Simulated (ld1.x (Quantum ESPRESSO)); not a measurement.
## curium (Cm): PAW pseudisation with PBE, scalar-relativistic reference atom.

Cm (Z = 96), PAW, made with ld1.x (Quantum ESPRESSO) 7.5 (PBE, scalar-relativistic). Core [Xe] 4f14 5d10, reference 5f8 6s2 6p6 6d0 7s2 7p0. Waves: 6s (bound): rcut 2.00, rcutus 2.25 bohr; 7s (bound): rcut 2.00, rcutus 2.25 bohr; 6p (bound): rcut 2.25, rcutus 2.75 bohr; 7p (bound, empty): rcut 2.25, rcutus 2.75 bohr; 6d (bound, empty): rcut 3.20, rcutus 4.15 bohr; 6d channel at 0.65 Ry: rcut 3.20, rcutus 4.15 bohr; 5f (bound): rcut 1.30, rcutus 1.75 bohr; 5f channel at 0.65 Ry: rcut 1.30, rcutus 1.75 bohr. Local part: all-electron potential smoothed inside 2.75 bohr (lloc = -1). Core correction: Bessel-smoothed model core inside 1.75 bohr. Augmentation charge: PSQ, inside the norm-conserving radii.

All-electron outer shells of the reference configuration (PBE, scalar-relativistic, ld1.x):

```csv
shell,level (eV),outermost node (bohr),outermost maximum (bohr)
5p,-242.54,0.38,0.65
5d,-116.29,0.40,0.73
6s,-52.63,0.72,1.23
6p,-23.31,0.82,1.51
7s,-3.91,1.62,3.40
5f,-3.06,0.40,0.93
6d,-1.04,0.98,2.42
7p,-0.91,2.11,5.13
```

**Question.** Does this generation succeed?

**Answer.** No. ld1.x (Quantum ESPRESSO) 7.5 stopped with "new_paw_hamiltonian: negative rho": the spherical valence density built from the smooth waves and the augmentation charge turned negative at some radius.

The run behind this lasted 0.21 s of wall time on one thread (processor not recorded).
